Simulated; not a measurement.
Values are calculated unless marked as measured or tabulated.
Neutral livermorium, 116 electrons, occupied as [Rn] 5f14 6d10 7s2 7p4 (a chosen configuration; the ground configuration is not known). Level of theory: Dirac Kohn-Sham, LDA (Slater exchange, Perdew-Wang correlation), spin-unpolarised, spherical densities, finite nucleus; open shells fill j = l - 1/2 first; Fermi nuclear charge, rms radius 6.12 fm (estimated from 0.836 A^(1/3) + 0.57 fm) (a radial shooting solver on a logarithmic mesh with Libxc functionals).

Normalised radial functions P(r) = r R(r) (large component), r in bohr:

r           7p3/2
0.00218    0.0041
0.003003   0.0070
0.004168   0.0118
0.00574    0.0191
0.007969   0.0300
0.01097    0.0440
0.01523    0.0597
0.02098    0.0699
0.02889    0.0635
0.04011    0.0267
0.05523   -0.0369
0.07667   -0.0908
0.1056    -0.0650
0.1454     0.0509
0.2019     0.1272
0.278      0.0099
0.3859    -0.1676
0.5314    -0.0818
0.7318     0.1952
1.016      0.2442
1.399     -0.0665
1.942     -0.4475
2.675     -0.6035
3.713     -0.5151
5.113     -0.3124
7.041     -0.1305
9.775     -0.0329

7p3/2: eigenvalue -3.807 eV, 5 radial nodes at r = 0.0464, 0.128, 0.282, 0.586, 1.33 bohr, <r> = 3.43 bohr, 90 % of the charge inside 5.20 bohr.

Cost: the run behind this took 0.31 s of wall time on one thread (processor not recorded).
